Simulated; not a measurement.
Consider the formal exchange of groups at the Si–C bond: `C[SiH2]C(F)Cl` + `[GaH3]` → `C[SiH2][GaH2]` + `FCCl`.

Program: an electronic-structure code. Geometries: PBE0-D4/def2-TZVP. ΔE: electronic, gas phase. CBS: MP2 limit from def2 TZ/QZ plus the TZ coupled-cluster correction, frozen cores. This one scheme is used for every species. DFT in def2-TZVPP. B3LYP here is the variant with VWN-RPA as its local correlation; programs differ in this. For Ga outer-core shells are correlated without core-valence functions, which leaves a few kJ/mol of doubt a bond. Scalar relativity is left out up to krypton. One conformer a species, not always the lowest.

```
             level  ΔE (kcal/mol)  difference from CCSD(T)/CBS
            PBE-D4           -8.4                         -1.4
         r2SCAN-D4           -6.8                          0.2
           PBE0-D4           -8.4                         -1.4
          B3LYP-D4           -6.7                          0.3
           ωB97X-V           -5.8                          1.2
           ωB97M-V           -5.1                          1.9
            B2PLYP           -6.9                          0.1
               PBE           -9.1                         -2.1
            r2SCAN           -7.0                          0.0
              PBE0           -9.1                         -2.1
             B3LYP           -7.8                         -0.8
     HF/def2-TZVPP           -7.0                          0.0
    MP2/def2-TZVPP           -6.1                          0.9
SCS-MP2/def2-TZVPP           -6.1                          0.9
   CCSD/def2-TZVPP           -7.3                         -0.3
CCSD(T)/def2-TZVPP           -7.0                          0.0
     HF/def2-QZVPP           -6.7                          0.3
    MP2/def2-QZVPP           -6.0                          1.0
SCS-MP2/def2-QZVPP           -5.9                          1.1
      HF/CBS(def2)           -6.7                          0.3
     MP2/CBS(def2)           -6.1                          0.9
    CCSD/CBS(def2)           -7.2                         -0.2
       CCSD(T)/CBS           -7.0                            0
```

Largest T1 diagnostic among the species: 0.013.

The D4 term adds +1.1 kcal/mol with B3LYP and +0.6 kcal/mol with PBE0; it sums over pairs of atoms, weighted by their polarisabilities, and B3LYP, whose exchange is more repulsive, gets the larger term.

CCSD(T)/CBS has its own doubt, a few kJ/mol and more with outer-core shells, so smaller differences from it don't rank the levels.

Wall times of runs on species here (4 to 11 atoms): PBE-D4/def2-TZVPP single point (4 runs), 0.7 to 3.9 s each; B97M-V/def2-TZVPP single point (3 runs), 2.2 to 16 s each; r2SCAN-D4/def2-TZVPP single point (4 runs), 1.3 to 8 s each; PBE0-D4/def2-TZVP vibrational analysis (3 runs), 9.5 s to 3 min each; CCSD(T)/def2-QZVPP single point (2 runs), 20 to 29 s each; CCSD(T)/def2-TZVPP single point (4 runs), 2.4 s to 2.3 min each. They ran on 2 to 4 threads of Arm Neoverse V1 or Arm Neoverse V2 (where recorded). Some hosts were shared, and the program was a development build.
